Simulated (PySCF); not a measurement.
C6H14N, doublet, at a GFN2-xTB geometry, atoms displaced at random by about 0.08 Å a coordinate; HF/STO-3G, gradient by finite differences in PySCF.

PySCF was given this input:
```python
from pyscf import gto, scf

mol = gto.Mole()
mol.atom = '''
    C     2.072861    0.997609    0.639822
    C     1.315020   -0.226749    0.348989
    C     2.034348   -1.133567   -0.557919
    N     0.011090    0.064531   -0.459498
    C    -1.092488    0.226261    0.123571
    C    -2.007232    1.266341   -0.182815
    C    -1.959553   -1.167370   -0.018307
    H     2.159652    1.593491   -0.248071
    H     1.355438    1.635865    1.069276
    H     2.774380    0.762460    1.007075
    H     0.833863   -0.689095    1.290903
    H     1.674068   -2.313577   -0.579591
    H     3.071486   -1.513837    0.100855
    H     2.246894   -0.736599   -1.576987
    H    -0.919008    0.286044    1.287573
    H    -2.889481    1.476785    0.353860
    H    -2.228028    1.428896   -1.442113
    H    -1.396329    2.264544   -0.134078
    H    -1.250238   -2.077059    0.459075
    H    -2.260295   -1.279901   -1.075119
    H    -3.106537   -1.096251    0.459095
'''
mol.basis = 'sto-3g'
mol.charge = 0
mol.spin = 1
mol.verbose = 4
mol.build()

mf = scf.UHF(mol)
mf.conv_tol = 1e-11
mf.kernel()
scan, done = mf.as_scanner(), []
scan.scf_summary = {}
def energy(d):
    c = mol.atom_coords()
    c[8, 2] += d
    e = scan(mol.set_geom_(c, unit='Bohr', inplace=False))
    done.append(scan.converged)
    return e
h = 0.05
fd = (energy(h) - energy(-h)) / (2 * h)
print('dE/dx =', fd)
```

### Question
What does PySCF print? Leave out banner, timings and long lists.

### Answer

```
PySCF version 2.14.0

[INPUT] verbose = 4
[INPUT] num. atoms = 21
[INPUT] num. electrons = 57
[INPUT] charge = 0
[INPUT] spin (= nelec alpha-beta = 2S) = 1
[INPUT] symmetry False subgroup None
[INPUT] Mole.unit = angstrom
[INPUT] Symbol           X                Y                Z      unit          X                Y                Z       unit  Magmom
[...]
nuclear repulsion = 324.280093440896
number of shells = 35
number of NR pGTOs = 147
number of NR cGTOs = 49
basis = sto-3g
ecp = {}

******** <class 'pyscf.scf.uhf.UHF'> ********
method = UHF
initial guess = minao
damping factor = 0
level_shift factor = 0
DIIS = <class 'pyscf.scf.diis.CDIIS'>
diis_start_cycle = 1
diis_space = 8
diis_damp = 0
SCF conv_tol = 1e-11
SCF conv_tol_grad = None
SCF max_cycles = 50
direct_scf = True
direct_scf_tol = 1e-13
number electrons alpha = 29  beta = 28
Set gradient conv threshold to 3.16228e-06
init E= -287.279137099609

cycle= 1 E= -285.841636470511  delta_E= 1.44  |g|= 0.335  |ddm|= 3.81
cycle= 2 E= -285.943737329636  delta_E= -0.102  |g|= 0.138  |ddm|= 0.579
cycle= 3 E= -285.959277868543  delta_E= -0.0155  |g|= 0.0476  |ddm|= 0.217
cycle= 4 E= -285.963373746696  delta_E= -0.0041  |g|= 0.0136  |ddm|= 0.125
cycle= 5 E= -285.96370989971  delta_E= -0.000336  |g|= 0.0063  |ddm|= 0.0329
cycle= 6 E= -285.963793045703  delta_E= -8.31e-05  |g|= 0.00347  |ddm|= 0.0183
cycle= 7 E= -285.963832218291  delta_E= -3.92e-05  |g|= 0.00146  |ddm|= 0.0181
cycle= 8 E= -285.963838351747  delta_E= -6.13e-06  |g|= 0.000714  |ddm|= 0.00663
cycle= 9 E= -285.96384019362  delta_E= -1.84e-06  |g|= 0.000415  |ddm|= 0.00356
cycle= 10 E= -285.963840971955  delta_E= -7.78e-07  |g|= 0.000252  |ddm|= 0.00227
cycle= 11 E= -285.963841303372  delta_E= -3.31e-07  |g|= 0.000176  |ddm|= 0.00141
cycle= 12 E= -285.963841557236  delta_E= -2.54e-07  |g|= 0.0001  |ddm|= 0.0017
cycle= 13 E= -285.963841639181  delta_E= -8.19e-08  |g|= 6.1e-05  |ddm|= 0.000958
cycle= 14 E= -285.963841670858  delta_E= -3.17e-08  |g|= 3.25e-05  |ddm|= 0.000684
cycle= 15 E= -285.963841678524  delta_E= -7.67e-09  |g|= 1.73e-05  |ddm|= 0.000348
cycle= 16 E= -285.963841680093  delta_E= -1.57e-09  |g|= 9.28e-06  |ddm|= 0.00014
cycle= 17 E= -285.963841680476  delta_E= -3.83e-10  |g|= 4.36e-06  |ddm|= 6.95e-05
cycle= 18 E= -285.963841680541  delta_E= -6.5e-11  |g|= 2.2e-06  |ddm|= 2.77e-05
cycle= 19 E= -285.963841680554  delta_E= -1.3e-11  |g|= 9.92e-07  |ddm|= 1.11e-05
cycle= 20 E= -285.963841680558  delta_E= -3.87e-12  |g|= 4.76e-07  |ddm|= 4.75e-06
Extra cycle  E= -285.963841680556  delta_E= 1.36e-12  |g|= 3.54e-07  |ddm|= 8.83e-07
converged SCF energy = -285.963841680556  <S^2> = 0.77155922  2S+1 = 2.0214443
Create scanner for <class 'pyscf.scf.uhf.UHF'>

WARN: Mole.unit (angstrom) is changed to Bohr

New geometry
   1 C      2.072861000000   0.997609000000   0.639822000000 AA    3.917139584292   1.885207789401   1.209088348471 Bohr
   2 C      1.315020000000  -0.226749000000   0.348989000000 AA    2.485027648326  -0.428493509019   0.659493630486 Bohr
   3 C      2.034348000000  -1.133567000000  -0.557919000000 AA    3.844360562057  -2.142131173845  -1.054314109691 Bohr
   4 N      0.011090000000   0.064531000000  -0.459498000000 AA    0.020957062721   0.121945916544  -0.868325374785 Bohr
   5 C     -1.092488000000   0.226261000000   0.123571000000 AA   -2.064503114374   0.427571322670   0.233515346939 Bohr
   6 C     -2.007232000000   1.266341000000  -0.182815000000 AA   -3.793118748463   2.393037670308  -0.345470281462 Bohr
   7 C     -1.959553000000  -1.167370000000  -0.018307000000 AA   -3.703018496570  -2.206009586034  -0.034595216162 Bohr
   8 H      2.159652000000   1.593491000000  -0.248071000000 AA    4.081150804369   3.011261571959  -0.468786249447 Bohr
   9 H      1.355438000000   1.635865000000   1.095734860546 AA    2.561406598828   3.091336826762   2.070638791570 Bohr
  10 H      2.774380000000   0.762460000000   1.007075000000 AA    5.242818365471   1.440840580936   1.903095936896 Bohr
  11 H      0.833863000000  -0.689095000000   1.290903000000 AA    1.575772695408  -1.302200823807   2.439453123379 Bohr
  12 H      1.674068000000  -2.313577000000  -0.579591000000 AA    3.163530033898  -4.372026898093  -1.095268254263 Bohr
  13 H      3.071486000000  -1.513837000000   0.100855000000 AA    5.804267335436  -2.860737327233   0.190588328293 Bohr
  14 H      2.246894000000  -0.736599000000  -1.576987000000 AA    4.246014290928  -1.391970373629  -2.980073531999 Bohr
  15 H     -0.919008000000   0.286044000000   1.287573000000 AA   -1.736673426284   0.540544819575   2.433160335385 Bohr
  16 H     -2.889481000000   1.476785000000   0.353860000000 AA   -5.460327732134   2.790719194866   0.668698486439 Bohr
  17 H     -2.228028000000   1.428896000000  -1.442113000000 AA   -4.210362717862   2.700222100487  -2.725198610675 Bohr
  18 H     -1.396329000000   2.264544000000  -0.134078000000 AA   -2.638679389788   4.279367957027  -0.253370699329 Bohr
  19 H     -1.250238000000  -2.077059000000   0.459075000000 AA   -2.362607410524  -3.925072654563   0.867526020635 Bohr
  20 H     -2.260295000000  -1.279901000000  -1.075119000000 AA   -4.271338510724  -2.418662356557  -2.031680461316 Bohr
  21 H     -3.106537000000  -1.096251000000   0.459095000000 AA   -5.870504125828  -2.071614153781   0.867563815157 Bohr

******** <class 'pyscf.scf.hf.UHF_Scanner'> ********
method = UHF_Scanner
initial guess = minao
damping factor = 0
level_shift factor = 0
DIIS = <class 'pyscf.scf.diis.CDIIS'>
diis_start_cycle = 1
diis_space = 8
diis_damp = 0
SCF conv_tol = 1e-11
SCF conv_tol_grad = None
SCF max_cycles = 50
direct_scf = True
direct_scf_tol = 1e-13
number electrons alpha = 29  beta = 28
Set gradient conv threshold to 3.16228e-06
init E= -285.963972886563
cycle= 1 E= -285.966355200525  delta_E= -0.00238  |g|= 0.00154  |ddm|= 0.0122
cycle= 2 E= -285.966357393279  delta_E= -2.19e-06  |g|= 0.000438  |ddm|= 0.00238
cycle= 3 E= -285.966357592178  delta_E= -1.99e-07  |g|= 9.21e-05  |ddm|= 0.000871
cycle= 4 E= -285.966357599402  delta_E= -7.22e-09  |g|= 1.65e-05  |ddm|= 0.000156
cycle= 5 E= -285.966357599983  delta_E= -5.8e-10  |g|= 1.08e-05  |ddm|= 4.01e-05
cycle= 6 E= -285.966357600401  delta_E= -4.19e-10  |g|= 8.99e-06  |ddm|= 3.57e-05
cycle= 7 E= -285.966357601199  delta_E= -7.98e-10  |g|= 4.99e-06  |ddm|= 9.68e-05
cycle= 8 E= -285.966357601512  delta_E= -3.13e-10  |g|= 1.85e-06  |ddm|= 8.5e-05
cycle= 9 E= -285.966357601538  delta_E= -2.57e-11  |g|= 7.51e-07  |ddm|= 2.24e-05
cycle= 10 E= -285.96635760154  delta_E= -1.82e-12  |g|= 2.56e-07  |ddm|= 6.8e-06
Extra cycle  E= -285.96635760154  delta_E= -5.68e-13  |g|= 1.7e-07  |ddm|= 4.74e-07
converged SCF energy = -285.96635760154  <S^2> = 0.77155703  2S+1 = 2.0214421

WARN: Mole.unit (angstrom) is changed to Bohr

New geometry
   1 C      2.072861000000   0.997609000000   0.639822000000 AA    3.917139584292   1.885207789401   1.209088348471 Bohr
   2 C      1.315020000000  -0.226749000000   0.348989000000 AA    2.485027648326  -0.428493509019   0.659493630486 Bohr
   3 C      2.034348000000  -1.133567000000  -0.557919000000 AA    3.844360562057  -2.142131173845  -1.054314109691 Bohr
   4 N      0.011090000000   0.064531000000  -0.459498000000 AA    0.020957062721   0.121945916544  -0.868325374785 Bohr
   5 C     -1.092488000000   0.226261000000   0.123571000000 AA   -2.064503114374   0.427571322670   0.233515346939 Bohr
   6 C     -2.007232000000   1.266341000000  -0.182815000000 AA   -3.793118748463   2.393037670308  -0.345470281462 Bohr
   7 C     -1.959553000000  -1.167370000000  -0.018307000000 AA   -3.703018496570  -2.206009586034  -0.034595216162 Bohr
   8 H      2.159652000000   1.593491000000  -0.248071000000 AA    4.081150804369   3.011261571959  -0.468786249447 Bohr
   9 H      1.355438000000   1.635865000000   1.042817139454 AA    2.561406598828   3.091336826762   1.970638791570 Bohr
  10 H      2.774380000000   0.762460000000   1.007075000000 AA    5.242818365471   1.440840580936   1.903095936896 Bohr
  11 H      0.833863000000  -0.689095000000   1.290903000000 AA    1.575772695408  -1.302200823807   2.439453123379 Bohr
  12 H      1.674068000000  -2.313577000000  -0.579591000000 AA    3.163530033898  -4.372026898093  -1.095268254263 Bohr
  13 H      3.071486000000  -1.513837000000   0.100855000000 AA    5.804267335436  -2.860737327233   0.190588328293 Bohr
  14 H      2.246894000000  -0.736599000000  -1.576987000000 AA    4.246014290928  -1.391970373629  -2.980073531999 Bohr
  15 H     -0.919008000000   0.286044000000   1.287573000000 AA   -1.736673426284   0.540544819575   2.433160335385 Bohr
  16 H     -2.889481000000   1.476785000000   0.353860000000 AA   -5.460327732134   2.790719194866   0.668698486439 Bohr
  17 H     -2.228028000000   1.428896000000  -1.442113000000 AA   -4.210362717862   2.700222100487  -2.725198610675 Bohr
  18 H     -1.396329000000   2.264544000000  -0.134078000000 AA   -2.638679389788   4.279367957027  -0.253370699329 Bohr
  19 H     -1.250238000000  -2.077059000000   0.459075000000 AA   -2.362607410524  -3.925072654563   0.867526020635 Bohr
  20 H     -2.260295000000  -1.279901000000  -1.075119000000 AA   -4.271338510724  -2.418662356557  -2.031680461316 Bohr
  21 H     -3.106537000000  -1.096251000000   0.459095000000 AA   -5.870504125828  -2.071614153781   0.867563815157 Bohr

******** <class 'pyscf.scf.hf.UHF_Scanner'> ********
method = UHF_Scanner
initial guess = minao
damping factor = 0
level_shift factor = 0
DIIS = <class 'pyscf.scf.diis.CDIIS'>
diis_start_cycle = 1
diis_space = 8
diis_damp = 0
SCF conv_tol = 1e-11
SCF conv_tol_grad = None
SCF max_cycles = 50
direct_scf = True
direct_scf_tol = 1e-13
number electrons alpha = 29  beta = 28
Set gradient conv threshold to 3.16228e-06
init E= -285.965815875969
cycle= 1 E= -285.960898621064  delta_E= 0.00492  |g|= 0.00314  |ddm|= 0.0247
cycle= 2 E= -285.960907535035  delta_E= -8.91e-06  |g|= 0.000879  |ddm|= 0.00485
cycle= 3 E= -285.960908317498  delta_E= -7.82e-07  |g|= 0.000193  |ddm|= 0.00172
cycle= 4 E= -285.960908349954  delta_E= -3.25e-08  |g|= 3.46e-05  |ddm|= 0.000337
cycle= 5 E= -285.960908352421  delta_E= -2.47e-09  |g|= 2.28e-05  |ddm|= 8.13e-05
cycle= 6 E= -285.96090835427  delta_E= -1.85e-09  |g|= 1.9e-05  |ddm|= 7.47e-05
cycle= 7 E= -285.960908357894  delta_E= -3.62e-09  |g|= 1.04e-05  |ddm|= 0.000208
cycle= 8 E= -285.960908359265  delta_E= -1.37e-09  |g|= 3.69e-06  |ddm|= 0.000181
cycle= 9 E= -285.960908359362  delta_E= -9.7e-11  |g|= 1.52e-06  |ddm|= 4.46e-05
cycle= 10 E= -285.960908359373  delta_E= -1.16e-11  |g|= 5.53e-07  |ddm|= 1.3e-05
cycle= 11 E= -285.960908359375  delta_E= -1.25e-12  |g|= 2.45e-07  |ddm|= 3.15e-06
Extra cycle  E= -285.960908359375  delta_E= -2.27e-13  |g|= 1.84e-07  |ddm|= 4.47e-07
converged SCF energy = -285.960908359375  <S^2> = 0.77156118  2S+1 = 2.0214462
dE/dx = -0.054492421655254475
```
